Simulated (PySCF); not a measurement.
Cost against size for one kind of job: GIAO PBE0/pcSseg-1 NMR shielding, non-relativistic, gas phase (PySCF 2.14.0, density-fitted response routines); work: shieldings, ring-centre shieldings, charges and field gradients. Hardware: one thread, Arm Neoverse V1 (aarch64), no GPU, on a shared host. Other jobs ran on the host; a repeat could differ by tens of per cent or more.

| species (SMILES) | atoms | electrons | basis functions | SCF cycles | wall time |
| --- | --- | --- | --- | --- | --- |
| N[PH2+]c1ccccc1 | 17 | 66 | 188 | 14 | 28 s |
| C[C@@H]1[SiH2]C=C1C#CCF | 18 | 74 | 205 | 15 | 42 s |
| C/C=C\P1CCC(=O)CC1 | 23 | 84 | 242 | 14 | 52 s |
| CC#C[P@@]1(=O)CC[C@H](C)C1 | 23 | 84 | 242 | 16 | ? |
| COc1cc(C(C)C)c[pH]1 | 23 | 84 | 242 | 14 | 62 s |
| Cc1occ(C(C)(C)C)p1 | 23 | 84 | 242 | 15 | ? |
| C=CC[P@](=O)(C=C)C1CC1 | 23 | 84 | 242 | 14 | 54 s |
| N#C[C@@H]1CCC[C@]12C[C@H](F)C2 | 23 | 82 | 247 | 14 | 57 s |

Problem. Estimate the withheld figures.

Solution. `CC#C[P@@]1(=O)CC[C@H](C)C1`: 55 s; `Cc1occ(C(C)(C)C)p1`: 59 s.
